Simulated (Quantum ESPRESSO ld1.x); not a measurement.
Values are calculated unless marked as measured or tabulated.
Ionisation ladder of protactinium, from Pa22+ to Pa43+. Each ion is in the ground configuration listed by NIST, and IE = E(next ion) - E(this ion). Code: ld1.x of Quantum ESPRESSO 7.5. Model: scalar-relativistic Kohn-Sham, LDA (Slater exchange, VWN5 correlation), spin-polarised, spherical densities, point nucleus; open shells are filled with parallel spins first.

| species | configuration | E (hartree) | IE, Delta-SCF (eV) | <r> HOMO (bohr) | IE, NIST (eV) | kind | error (eV) |
|---|---|---|---|---|---|---|---|
| Pa22+ | [Xe] 4f14 5d1 | -27015.852 | 542.64 | 0.783 | 546 | theory | -3.4 |
| Pa23+ | [Xe] 4f14 | -26995.910 | 692.10 | 0.707 | 690 | theory | +2.1 |
| Pa24+ | [Kr] 4d10 4f14 5s2 5p5 | -26970.476 | 723.37 | 0.702 | 720 | theory | +3.4 |
| Pa25+ | [Kr] 4d10 4f14 5s2 5p4 | -26943.893 | 754.55 | 0.696 | 760 | theory | -5.5 |
| Pa26+ | [Kr] 4d10 4f14 5s2 5p3 | -26916.164 | 792.76 | 0.691 | 790 | theory | +2.8 |
| Pa27+ | [Kr] 4d10 4f14 5s2 5p2 | -26887.030 | 825.04 | 0.686 | 880 | theory | -55.0 |
| Pa28+ | [Kr] 4d10 4f14 5s2 5p1 | -26856.711 | 857.17 | 0.681 | 920 | theory | -62.8 |
| Pa29+ | [Kr] 4d10 4f14 5s2 | -26825.210 | 1007.6 | 0.625 | 1020 | theory | -12.4 |
| Pa30+ | [Kr] 4d10 4f14 5s1 | -26788.181 | 1045.4 | 0.621 | 1060 | theory | -14.6 |
| Pa31+ | [Kr] 4d10 4f14 | -26749.763 | 1226.2 | 0.345 | 1150 | theory | +76.2 |
| Pa32+ | [Kr] 4d10 4f13 | -26704.702 | 1287.6 | 0.342 | 1220 | theory | +67.6 |
| Pa33+ | [Kr] 4d10 4f12 | -26657.382 | 1350.1 | 0.338 | 1300 | theory | +50.1 |
| Pa34+ | [Kr] 4d10 4f11 | -26607.767 | 1413.6 | 0.334 | 1370 | theory | +43.6 |
| Pa35+ | [Kr] 4d10 4f10 | -26555.819 | 1478.0 | 0.331 | 1450 | theory | +28.0 |
| Pa36+ | [Kr] 4d10 4f9 | -26501.502 | 1543.5 | 0.327 | 1520 | theory | +23.5 |
| Pa37+ | [Kr] 4d10 4f8 | -26444.781 | 1609.8 | 0.324 | 1600 | theory | +9.8 |
| Pa38+ | [Kr] 4d10 4f7 | -26385.622 | 1693.0 | 0.320 | 1670 | theory | +23.0 |
| Pa39+ | [Kr] 4d10 4f6 | -26323.405 | 1762.3 | 0.317 | 1760 | theory | +2.3 |
| Pa40+ | [Kr] 4d10 4f5 | -26258.643 | 1832.5 | 0.314 | 1830 | theory | +2.5 |
| Pa41+ | [Kr] 4d10 4f4 | -26191.301 | 1903.6 | 0.311 | 1910 | theory | -6.4 |
| Pa42+ | [Kr] 4d10 4f3 | -26121.344 | 1975.7 | 0.308 | 1980 | theory | -4.3 |
| Pa43+ | [Kr] 4d10 4f2 | -26048.739 | 2048.7 | 0.305 | 2060 | theory | -11.3 |

Reference values: NIST Atomic Spectra Database (exp. = measured, semi-emp. = semi-empirical, theory = theoretical value adopted there). The ionisation energy per charge of the ion left behind rises most, in proportion, at Pa23+ ([Xe] 4f14), from 23.593 to 28.838 eV. Open shells are spherical and high-spin; term and fine-structure splittings are not resolved. Spin-orbit splitting is averaged out at the scalar-relativistic level.

Beside tabulated values, note that scalar-relativistic runs lack spin-orbit coupling.

Timing: 23 timed runs behind this needed 0.77 to 0.95 s of wall time each (median 0.84 s), on one thread (processor not recorded).
